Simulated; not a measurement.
Born–Oppenheimer molecular dynamics of BBrFH₃ (6 atoms, charge 0, multiplicity 1). It starts at the highest image of a converged band, a first-order saddle point between two minima.

Method: RKS B3LYP-D4/def2-SVP.

```json
{"ensemble": "NVE (velocity Verlet)", "time step": "0.5 fs", "steps asked": "200", "starting velocities drawn for": "100 K", "seed": "6012"}
```

Frames 5 fs apart, positions in Å, forces in eV/Å.

Velocities at 20 fs (Å/ps):

```
B 2.01 -3.00 -2.61
F -0.51 0.36 0.59
H -8.17 12.95 2.60
H -0.06 0.86 5.94
Br -0.14 0.03 -0.17
H 7.71 9.14 21.75
```

```xyz
6
Properties=species:S:1:pos:R:3:forces:R:3 time_fs=20 energy_less_start_eV=-0.007 T=114
B 0.011 -0.219 0.027 -0.34 -0.04 -0.42
F 0.005 0.169 1.548 0.04 -0.15 0.24
H 1.047 0.092 -0.463 0.26 -0.02 -0.06
H -1.057 0.075 -0.439 0.08 -0.21 0.03
Br 0.082 -2.333 0.596 -0.05 0.27 -0.24
H 0.031 -0.908 1.679 0.01 0.14 0.47
6
Properties=species:S:1:pos:R:3:forces:R:3 time_fs=25 energy_less_start_eV=-0.062 T=219
B 0.017 -0.236 0.011 0.03 -0.49 -0.21
F 0.003 0.169 1.553 0.14 -0.13 0.72
H 1.048 0.153 -0.463 0.01 -0.20 0.03
H -1.056 0.056 -0.413 -0.15 -0.10 -0.16
Br 0.082 -2.332 0.594 0.05 0.54 -0.30
H 0.067 -0.829 1.820 -0.07 0.38 -0.09
6
Properties=species:S:1:pos:R:3:forces:R:3 time_fs=30 energy_less_start_eV=-0.077 T=250
B 0.021 -0.264 -0.011 -0.11 -0.95 -0.14
F 0.003 0.170 1.567 0.01 1.35 0.50
H 1.055 0.170 -0.458 -0.18 -0.24 0.08
H -1.075 0.013 -0.418 0.16 -0.02 -0.05
Br 0.081 -2.330 0.592 0.12 0.57 -0.48
H 0.091 -0.700 1.962 0.00 -0.70 0.08
6
Properties=species:S:1:pos:R:3:forces:R:3 time_fs=35 energy_less_start_eV=-0.111 T=316
B 0.023 -0.313 -0.034 -0.40 -1.10 0.47
F 0.003 0.183 1.588 0.07 0.25 0.92
H 1.039 0.137 -0.442 0.31 -0.04 -0.16
H -1.067 -0.035 -0.438 0.02 0.07 -0.06
Br 0.081 -2.326 0.589 0.14 0.42 -0.44
H 0.108 -0.656 2.083 -0.13 0.40 -0.73
6
Properties=species:S:1:pos:R:3:forces:R:3 time_fs=40 energy_less_start_eV=-0.191 T=469
B 0.018 -0.385 -0.049 0.35 -0.38 0.05
F 0.003 0.204 1.619 -0.13 1.32 -0.05
H 1.064 0.082 -0.450 -0.31 -0.26 0.10
H -1.054 -0.067 -0.471 -0.05 0.06 0.02
Br 0.081 -2.321 0.584 0.09 0.03 -0.35
H 0.105 -0.600 2.091 0.05 -0.77 0.23
6
Properties=species:S:1:pos:R:3:forces:R:3 time_fs=45 energy_less_start_eV=-0.223 T=530
B 0.017 -0.464 -0.061 -0.37 0.47 -0.17
F 0.002 0.235 1.652 0.04 -0.30 0.43
H 1.048 -0.020 -0.448 0.27 0.06 -0.10
H -1.044 -0.089 -0.497 0.14 -0.10 0.16
Br 0.081 -2.316 0.578 0.02 -0.72 0.01
H 0.100 -0.621 2.088 -0.10 0.61 -0.34
6
Properties=species:S:1:pos:R:3:forces:R:3 time_fs=50 energy_less_start_eV=-0.172 T=433
B 0.012 -0.534 -0.079 0.48 1.22 -0.59
F 0.002 0.268 1.689 -0.05 0.58 -0.15
H 1.071 -0.117 -0.459 -0.05 0.11 0.00
H -1.019 -0.126 -0.493 -0.34 0.07 -0.03
Br 0.082 -2.313 0.572 -0.06 -1.63 0.40
H 0.082 -0.591 2.053 0.03 -0.35 0.37
6
Properties=species:S:1:pos:R:3:forces:R:3 time_fs=55 energy_less_start_eV=-0.132 T=355
B 0.015 -0.577 -0.109 0.06 1.71 -0.86
F 0.001 0.305 1.725 0.03 -0.15 0.08
H 1.088 -0.184 -0.476 -0.16 0.25 -0.05
H -1.048 -0.155 -0.488 0.18 -0.03 0.06
Br 0.082 -2.315 0.568 -0.08 -2.09 0.67
H 0.063 -0.574 2.072 -0.02 0.31 0.09
6
Properties=species:S:1:pos:R:3:forces:R:3 time_fs=60 energy_less_start_eV=-0.176 T=440
B 0.019 -0.584 -0.157 -0.08 0.91 -0.30
F 0.000 0.342 1.761 0.03 -0.13 0.08
H 1.080 -0.191 -0.508 0.15 0.38 -0.18
H -1.054 -0.183 -0.478 -0.05 0.16 -0.12
Br 0.082 -2.322 0.565 -0.04 -1.57 0.53
H 0.041 -0.526 2.129 -0.02 0.26 0.00
6
Properties=species:S:1:pos:R:3:forces:R:3 time_fs=65 energy_less_start_eV=-0.228 T=542
B 0.023 -0.571 -0.212 0.25 0.31 0.00
F -0.001 0.379 1.798 0.01 0.65 -0.30
H 1.085 -0.120 -0.573 -0.32 -0.01 0.05
H -1.067 -0.177 -0.491 0.00 0.13 -0.12
Br 0.082 -2.335 0.564 0.04 -0.53 0.10
H 0.018 -0.453 2.200 0.01 -0.55 0.27
6
Properties=species:S:1:pos:R:3:forces:R:3 time_fs=70 energy_less_start_eV=-0.205 T=497
B 0.030 -0.550 -0.266 -0.60 -0.32 0.45
F -0.001 0.419 1.833 0.02 -0.71 0.36
H 1.042 -0.044 -0.634 0.23 -0.07 0.01
H -1.075 -0.145 -0.532 0.24 -0.10 0.01
Br 0.082 -2.349 0.563 0.10 0.44 -0.32
H -0.005 -0.415 2.289 0.01 0.76 -0.52
6
Properties=species:S:1:pos:R:3:forces:R:3 time_fs=75 energy_less_start_eV=-0.138 T=367
B 0.028 -0.537 -0.311 0.21 -0.77 0.65
F -0.001 0.458 1.869 0.04 0.92 -0.58
H 1.033 0.009 -0.684 0.05 -0.34 0.18
H -1.050 -0.127 -0.575 -0.38 0.00 -0.04
Br 0.082 -2.362 0.561 0.09 1.08 -0.61
H -0.027 -0.332 2.331 -0.02 -0.90 0.40
```

Of the whole run (100 fs, mean temperature of the second half 411 K): The conserved energy stayed within 0.043 meV per atom of its start (net change 0.031 meV per atom), so the integration is sound. The kinetic energy rose, since the run started high on the potential surface and went downhill. It ends in pieces (BBrH2 + FH), so much of that is their flight and rotation, not heat. A run of 0.1 ps of so small a system gives no equilibrium averages. The orbitals stay closed-shell, which can raise the energy where a bond breaks towards radicals; this wasn't checked here.

Time of the run: 3 min on 1 thread of AMD EPYC 9R45 96-Core Processor (Zen 5) (shared host), peak memory 0.19 GiB.
